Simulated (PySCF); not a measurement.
**Lu(CN)3 at several levels of theory**

Computed with PySCF 2.14.0 (density fitting, no spin-orbit coupling) at the geometry relaxed with PBE0:

```xyz
7
Lu(CN)3 (singlet in the valence; each metal's 4f electrons, 14 of them, lie in its core potential, out of spins and levels)
Lu    0.0000    0.0000    0.0000
C     2.2911    0.0000    0.0000
N     3.4570    0.0000    0.0000
C    -1.1455    1.9841    0.0000
N    -1.7285    2.9938    0.0000
C    -1.1455   -1.9841    0.0000
N    -1.7285   -2.9939    0.0000
```

```
level                                                 basis    state  HOMO (eV)  gap (eV)  charge on Lu1 (e)  population of f-type functions on Lu1 (polarisation alone where 4f lies in the core)  dipole about the centre of mass (D)  largest force component (eV/Å)
 PBE0     Lu lcecp-1-SVP with ECP60, C def2-SVP, N def2-SVP  singlet     -10.01      6.33               1.34                                                                                  0.03                                 0.00                            0.01
 PBE0  Lu lcecp-1-TZVP with ECP60, C def2-TZVP, N def2-TZVP  singlet     -10.11      6.34               1.55                                                                                  0.02                                 0.00                            0.94
```

In the lcecp rows the 4f levels are missing from HOMO and gap, and the state counts the valence alone.

Charges are Mulliken's, which hang on the basis. The relaxation used the grid (50, 194), these runs (75, 302) or, all-electron (x2c bases, spin-free X2C Hamiltonian), (99, 590).

Question: A further run in the first row's basis gives HOMO (eV) -8.40, gap (eV) 4.21, charge on Lu1 (e) 1.29, population of f-type functions on Lu1 (polarisation alone where 4f lies in the core) 0.03, dipole about the centre of mass (D) 0.00, largest force component (eV/Å) 1.29. Which level was it?
A. TPSS
B. BLYP

Answer: A. The others give HOMO -8.13 eV (BLYP).

In the first row's basis the gap widens with exact exchange: 3.7 to 4.2 eV for BLYP, TPSS (none); 6.3 eV for PBE0 (a fixed share).

An lcecp potential fixes the number of 4f electrons, so in runs with it no electron can move into or out of that shell.

Time and hardware: 4 timed runs behind this (inputs of 7 atoms) took 6.7 to 20 s of wall time each, on 2 threads of Arm Neoverse V1. The hosts were shared with other jobs, which can slow a run.
